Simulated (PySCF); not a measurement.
## Db⁸⁹⁺ (dubnium, charge +89) across methods

[Ne] 3s2 3p4, high-spin 3P determinant. Computed with PySCF 2.14 in an uncontracted even-tempered set (16 s from 35 bohr⁻², ratio 2.5; 13 p from 45 bohr⁻², ratio 2.5; 4 d from 180 bohr⁻², ratio 2.7; 4 f from 260 bohr⁻², ratio 2.7), with scalar relativity by spin-free X2C-1e.

| method | E (hartree) | mean ε 3s β (eV) | mean ε 3p α (eV) | mean ε 3p β (eV) | Σ⟨r²⟩ (bohr²) | ⟨S²⟩ |
| --- | --- | --- | --- | --- | --- | --- |
| PBE0 | -28249.33 | -16029.6 | -14218.4 | -14183.5 | 0.1133 | 2.000 |
| M06 | -28250.09 | -16035.2 | -14220.8 | -14181.5 | 0.1132 | 2.000 |
| PBE | -28251.14 | -16004.5 | -14193.6 | -14160.5 | 0.1132 | 2.000 |
| UHF | -28243.21688 | -16102.5 | -14290.8 | -14250.4 | 0.1133 | 2.000 |
| BP86 | -28253.75 | -16006.9 | -14194.7 | -14162.6 | 0.1132 | 2.000 |
| r2SCAN | -28248.93 | -16009.3 | -14203.4 | -14166.8 | 0.1133 | 2.000 |

Task: Estimate the same row for LDA.

Result: E (hartree) = -28228.09; mean ε 3s β (eV) = -15996.5; mean ε 3p α (eV) = -14188.9; mean ε 3p β (eV) = -14155.0; Σ⟨r²⟩ (bohr²) = 0.1133; ⟨S²⟩ = 2.000.

Spin-orbit coupling is strong in this species (close to jj coupling), so the high-spin LS determinant is a model state, not a physical level.
